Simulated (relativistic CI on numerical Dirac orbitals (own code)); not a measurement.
## One change at a time: Ds⁸³⁺

Base calculation: Dirac-Coulomb-Breit CI, KLI orbitals optimised for each configuration, a model potential for QED, unscaled Slater integrals.

CI space (outside the closed core [Ne]): 3s2 3p6 3d9, 3s2 3p5 3d10, 3s 3p6 3d10, 3s2 3p6 3d8 4s, 3s2 3p6 3d8 4p, 3s2 3p6 3d8 4d, 3s2 3p4 3d10 4s, 3s2 3p5 3d9 4s, 3s2 3p6 3d8 4f, 3s2 3p6 3d7 4s2, 3s2 3p4 3d10 4p, 3s2 3p5 3d9 4p, 3s2 3p6 3d7 4s 4p, 3s2 3p4 3d10 4d, 3s 3p5 3d10 4s, 3s2 3p6 3d7 4s 4d, 3s2 3p5 3d9 4d, 3s2 3p6 3d8 5s, 3s2 3p6 3d7 4p2, 3s2 3p5 3d8 4s2, 3s2 3p5 3d9 4f, 3s2 3p6 3d8 5p, 3s 3p5 3d10 4p, 3s2 3p6 3d7 4p 4d, 3s 3p6 3d9 4s, 3s2 3p6 3d8 5d, 3s2 3p5 3d8 4s 4p, 3s2 3p6 3d8 5f, 3s2 3p6 3d8 5g, 3s 3p5 3d10 4d, 3s2 3p6 3d7 4d2, 3s2 3p5 3d8 4s 4d, 3s2 3p5 3d8 4p2, 3s 3p6 3d9 4p, 3s2 3p4 3d9 4s2, 3p6 3d10 4s. Levels of other configurations are missing.

The lowest level and the first level of each name with at least 55 % of one term (blank where a level has no safe partner in the second run):

| Level | Base (eV) | Shift (eV) |
| --- | --- | --- |
| 3s2 3p6 3d9 2D_5/2 | 0.00 | 0.00 |
| 3s2 3p6 3d9 2D_3/2 | 438.52 | -438.52 |
| 3s2 3p5 3d10 2P°_3/2 | 1100.26 | -504.45 |
| 3s2 3p5 3d10 2P°_1/2 | 3571.89 | -2976.08 |
| 3s2 3p6 3d8 4s 4F_9/2 | 3899.85 | +1233.42 |
| 3s2 3p6 3d8 4s 2F_7/2 | 3905.73 |  |
| 3s2 3p6 3d8 4s 2S_1/2 | 3954.83 |  |
| 3s 3p6 3d10 2S_1/2 | 4033.39 | -3104.03 |
| 3s2 3p6 3d8 4p 2P°_1/2 | 4149.53 |  |
| 3s2 3p6 3d8 4s 4F_7/2 | 4338.77 |  |
| 3s2 3p6 3d8 4s 4F_5/2 | 4340.69 |  |
| 3s2 3p6 3d8 4s 2G_9/2 | 4361.03 | +804.81 |
| 3s2 3p6 3d8 4s 2G_7/2 | 4362.98 | +802.86 |
| 3s2 3p6 3d8 4s 2P_1/2 | 4369.83 | +792.22 |
| 3s2 3p6 3d8 4p 2H°_9/2 | 4555.01 |  |
| 3s2 3p6 3d8 4s 4F_3/2 | 4787.69 |  |
| 3s2 3p5 3d9 4s 4F°_9/2 | 4962.46 |  |
| 3s2 3p5 3d9 4s 2F°_7/2 | 4973.98 |  |
| 3s2 3p6 3d8 4p 4G°_11/2 | 5000.53 | +275.03 |

At this charge energies of transitions that change n are usually good to better than 1 %, and those within a shell (Δn = 0) to a few per cent.

Question: One thing was changed in a second run, which moved the levels as shown. Which?
A. QED terms removed
B. Breit term removed
C. non-relativistic limit
D. configuration mixing switched off

Answer: C. Non-relativistic limit. Without relativity the fine structure collapses and s electrons lose their extra binding.

LS names give the leading component of a level, which can be under half, so a name can repeat, a term be missing and a line seem to break the LS rules.

Of two timed runs behind this, the shorter needed 4.8 s of wall time and the longer 13 s, on one thread (processor not recorded).
